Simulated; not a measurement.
Reactions of CH₄OSZn (`SC[O][ZnH]`).

Calculated with an electronic-structure code (gas phase, PBE0-D4/def2-TZVP geometries, no zero-point term in ΔE). CCSD(T)/CBS adds triple-zeta CCSD(T) − MP2 to the extrapolated MP2 energy (def2 sets, frozen cores). This one scheme is used for every species, atoms too. For atomizations the MP2-based limit and the directly extrapolated one differ by several kJ/mol either way, and by 10 to 25 for some Ge, Se and Sn compounds, so smaller differences from it don't rank the levels. Open shells (•) are unrestricted, without spin–orbit coupling. Spin–orbit coupling would lower the free atoms: a little for C, O, S. def2 core potentials past Kr. For Te outer-core shells are correlated without core-valence functions, so the limit isn't a true one: a few kJ/mol of doubt a bond, and 10 to 20 or more in all where bonds break to atoms. Scalar relativity is left out up to krypton. Each species was taken in one conformer, which may not be the lowest. Close contacts that the SMILES don't draw, and that count in the energies: Zn···S 2.78 Å in `SC[O][ZnH]`; Te···Zn 3.02 Å in `[ZnH][S][SiH2][TeH]`.

```tsv
reaction	MP2/CBS(def2) (kJ/mol)
`SC[O][ZnH]` + H₂ → `C[O][ZnH]` + H₂S	-25
`SC[O][ZnH]` + `[SiH3]OBCl` → `[SiH3][O][ZnH]` + `SCOBCl`	-5
`SC[O][ZnH]` + `FC[SiH3]` → `F[CH]([SiH3])[ZnH]` + `OCS`	102
`SC[O][ZnH]` + `S[SiH2][TeH]` → `[ZnH][S][SiH2][TeH]` + `OCS`	-61
`SC[O][ZnH]` + CH₃NH₂ → `C[NH][ZnH]` + `OCS`	62
`SC[O][ZnH]` + dimethylamine → `C[N](C)[ZnH]` + `OCS`	63
`SC[O][ZnH]` + `N=CO` → `O/C=[N]/[ZnH]` + `OCS`	45
`SC[O][ZnH]` → C• + 4 H• + O• + S• + Zn (atom)	2490
`SC[O][ZnH]` + H–F → `FC[O][ZnH]` + H₂S	21
`SC[O][ZnH]` + `[SiH3]N[SiH3]` → `[SiH3][N]([SiH3])[ZnH]` + `OCS`	23
```

(1) Give the CCSD(T)/CBS values in the same order. (Estimate.)

Largest T1 diagnostic: 0.017, for Zn (atom).

Results:

(1) Computed: -28, -3, 102, -56, 66, 68, 51, 2436, 11, 26 kJ/mol.

Wall-clock times of runs on species here (2 to 11 atoms): PBE0-D4/def2-TZVP relaxation (22 runs), 0.15 to 63 s each; PBE0-D4/def2-TZVP vibrational analysis (20 runs), 0.15 s to 3.2 min each. They ran on 2 to 4 threads of various AMD EPYC, Arm Neoverse and Intel Xeon processors (where recorded). Some hosts were shared with other jobs. The program was a development build.
